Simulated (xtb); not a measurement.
xtb input (GFN1-xTB):

```bash
xtb mol.xyz --gfn 1 --sp --chrg -1 --uhf 0
```
mol.xyz:
```
10

N     -2.19177987    -0.74232467    -0.67288477
C     -0.87384911    -0.29933315    -0.25580611
C     -0.61321089     1.01141080     0.10134544
S      1.08733458     1.04688191     0.44753425
C      1.39854886    -0.63719192     0.14256068
C      0.22094243    -1.22107817    -0.24383759
H     -2.78106730     0.08453494    -0.63798773
H     -2.57184274    -1.39091683     0.01293699
H      2.36996035    -1.10365921     0.23519661
H      0.13346778    -2.26664191    -0.52607518
```

Output:

```
-----------------------------------------------------------
     |                   =====================                   |
     |                           x T B                           |
     |                   =====================                   |
     |                         S. Grimme                         |
     |          Mulliken Center for Theoretical Chemistry        |
     |                    University of Bonn                     |
      -----------------------------------------------------------

   xtb is free software: you can redistribute it and/or modify it under
   the terms of the GNU Lesser General Public License as published by
   the Free Software Foundation, either version 3 of the License, or
   (at your option) any later version.

   xtb is distributed in the hope that it will be useful,
   but WITHOUT ANY WARRANTY; without even the implied warranty of
   MERCHANTABILITY or FITNESS FOR A PARTICULAR PURPOSE.  See the
   GNU Lesser General Public License for more details.

   Cite this work as:
   * C. Bannwarth, E. Caldeweyher, S. Ehlert, A. Hansen, P. Pracht,
     J. Seibert, S. Spicher, S. Grimme, WIREs Comput. Mol. Sci., 2020, 11,
     e01493. DOI: 10.1002/wcms.1493

   for GFN2-xTB:
   * C. Bannwarth, S. Ehlert and S. Grimme., J. Chem. Theory Comput., 2019,
     15, 1652-1671. DOI: 10.1021/acs.jctc.8b01176
   for GFN1-xTB:
   * S. Grimme, C. Bannwarth, P. Shushkov, J. Chem. Theory Comput., 2017,
     13, 1989-2009. DOI: 10.1021/acs.jctc.7b00118
   for GFN0-xTB:
   * P. Pracht, E. Caldeweyher, S. Ehlert, S. Grimme, ChemRxiv, 2019, preprint.
     DOI: 10.26434/chemrxiv.8326202.v1
   for GFN-FF:
   * S. Spicher and S. Grimme, Angew. Chem. Int. Ed., 2020, 59, 15665-15673.
     DOI: 10.1002/anie.202004239

   for ALPB and GBSA implicit solvation:
   * S. Ehlert, M. Stahn, S. Spicher, S. Grimme, J. Chem. Theory Comput.,
     2021, 17, 4250-4261. DOI: 10.1021/acs.jctc.1c00471

   for ddCOSMO and CPCM-X implicit solvation:
   * M. Stahn, S. Ehlert, S. Grimme, J. Phys. Chem. A,
     2023, XX, XXXX-XXXX. DOI: 10.1021/acs.jpca.3c04382

   for DFT-D4:
   * E. Caldeweyher, C. Bannwarth and S. Grimme, J. Chem. Phys., 2017,
     147, 034112. DOI: 10.1063/1.4993215
   * E. Caldeweyher, S. Ehlert, A. Hansen, H. Neugebauer, S. Spicher,
     C. Bannwarth and S. Grimme, J. Chem. Phys., 2019, 150, 154122.
     DOI: 10.1063/1.5090222
   * E. Caldeweyher, J.-M. Mewes, S. Ehlert and S. Grimme, Phys. Chem. Chem. Phys.
     2020, 22, 8499-8512. DOI: 10.1039/D0CP00502A

   for sTDA-xTB:
   * S. Grimme and C. Bannwarth, J. Chem. Phys., 2016, 145, 054103.
     DOI: 10.1063/1.4959605

   in the mass-spec context:
   * V. Asgeirsson, C. Bauer and S. Grimme, Chem. Sci., 2017, 8, 4879.
[...]
 Dispersion                     ...        0 min,  0.000 sec (  0.413%)
 classical contributions        ...        0 min,  0.000 sec (  0.158%)
 integral evaluation            ...        0 min,  0.003 sec ( 25.893%)
 iterations                     ...        0 min,  0.003 sec ( 25.573%)
 molecular gradient             ...        0 min,  0.005 sec ( 45.640%)
 printout                       ...        0 min,  0.000 sec (  1.418%)

         :::::::::::::::::::::::::::::::::::::::::::::::::::::
         ::                     SUMMARY                     ::
         :::::::::::::::::::::::::::::::::::::::::::::::::::::
         :: total energy             -17.635017235966 Eh    ::
         :: gradient norm              0.026397316558 Eh/a0 ::
         :: HOMO-LUMO gap              3.070053217689 eV    ::
         ::.................................................::
         :: SCC energy               -17.830269197218 Eh    ::
         :: -> electrostatic           0.140522881235 Eh    ::
         :: repulsion energy           0.199402144218 Eh    ::
         :: dispersion energy         -0.004150182966 Eh    ::
         :: halogen bond corr.         0.000000000000 Eh    ::
         :: add. restraining           0.000000000000 Eh    ::
         :: total charge              -1.000000000000 e     ::
         :::::::::::::::::::::::::::::::::::::::::::::::::::::

           -------------------------------------------------
          |                Property Printout                |
           -------------------------------------------------

    * Orbital Energies and Occupations

         #    Occupation            Energy/Eh            Energy/eV
      -------------------------------------------------------------
         1        2.0000           -0.6372846             -17.3414
       ...           ...                  ...                  ...
         4        2.0000           -0.3903783             -10.6227
         5        2.0000           -0.3689645             -10.0400
         6        2.0000           -0.3468060              -9.4371
         7        2.0000           -0.3438076              -9.3555
         8        2.0000           -0.3164542              -8.6112
         9        2.0000           -0.2783859              -7.5753
        10        2.0000           -0.2697563              -7.3404
        11        2.0000           -0.2599479              -7.0735
        12        2.0000           -0.2379620              -6.4753
        13        2.0000           -0.2123647              -5.7787
        14        2.0000           -0.1782677              -4.8509
        15        2.0000           -0.1465987              -3.9892
        16        2.0000           -0.1272255              -3.4620 (HOMO)
        17                         -0.0144031              -0.3919 (LUMO)
Note: The following floating-point exceptions are signalling: IEEE_DENORMAL
normal termination of xtb
        18                          0.0559436               1.5223
        19                          0.0620306               1.6879
        20                          0.0776225               2.1122
        21                          0.1030973               2.8054
        22                          0.1112401               3.0270
        23                          0.1215334               3.3071
        24                          0.1414686               3.8496
        25                          0.2137780               5.8172
        26                          0.2272177               6.1829
        27                          0.2376568               6.4670
       ...                                ...                  ...
        37                          0.8681764              23.6243
      -------------------------------------------------------------
                  HL-Gap            0.1128224 Eh            3.0701 eV
             Fermi-level           -0.0708143 Eh           -1.9270 eV

  Mulliken/CM5 charges         n(s)   n(p)   n(d)
     1N    -0.51772 -0.94699   1.470  4.048  0.000
     2C     0.10529  0.15134   1.043  2.852  0.000
     3C    -0.45781 -0.44192   1.390  3.068  0.000
     4S    -0.12826 -0.16312   1.916  4.164  0.048
     5C    -0.08961 -0.12804   1.040  3.050  0.000
     6C    -0.12683 -0.17273   1.055  3.072  0.000
     7H     0.15119  0.33916   0.849  0.000  0.000
     8H     0.14668  0.33249   0.853  0.000  0.000
     9H    -0.04406  0.01161   1.044  0.000  0.000
    10H    -0.03886  0.01819   1.039  0.000  0.000

Wiberg/Mayer (AO) data.
largest (>0.10) Wiberg bond orders for each atom

 ---------------------------------------------------------------------------
     #   Z sym  total        # sym  WBO       # sym  WBO       # sym  WBO
 ---------------------------------------------------------------------------
     1   7 N    2.973 --     8 H    0.969     7 H    0.967     2 C    0.960
     2   6 C    3.912 --     3 C    1.576     6 C    1.262     1 N    0.960
     3   6 C    3.080 --     2 C    1.576     4 S    1.211     5 C    0.178
     4  16 S    2.532 --     3 C    1.211     5 C    1.136
     5   6 C    3.948 --     6 C    1.595     4 S    1.136     9 H    0.980
                             3 C    0.178
     6   6 C    3.976 --     5 C    1.595     2 C    1.262    10 H    0.973
     7   1 H    1.018 --     1 N    0.967
     8   1 H    1.003 --     1 N    0.969
     9   1 H    1.009 --     5 C    0.980
    10   1 H    1.005 --     6 C    0.973
 ---------------------------------------------------------------------------

Topologies differ in total number of bonds
Writing topology from bond orders to xtbtopo.mol

 dipole moment from electron density (au)
     X       Y       Z
   0.4478  -0.8705   0.5152  total (Debye):    2.812

           -------------------------------------------------
          | TOTAL ENERGY              -17.635017235966 Eh   |
          | GRADIENT NORM               0.026397316558 Eh/α |
          | HOMO-LUMO GAP               3.070053217689 eV   |
           -------------------------------------------------

------------------------------------------------------------------------
------------------------------------------------------------------------
 total:
 SCF:
```
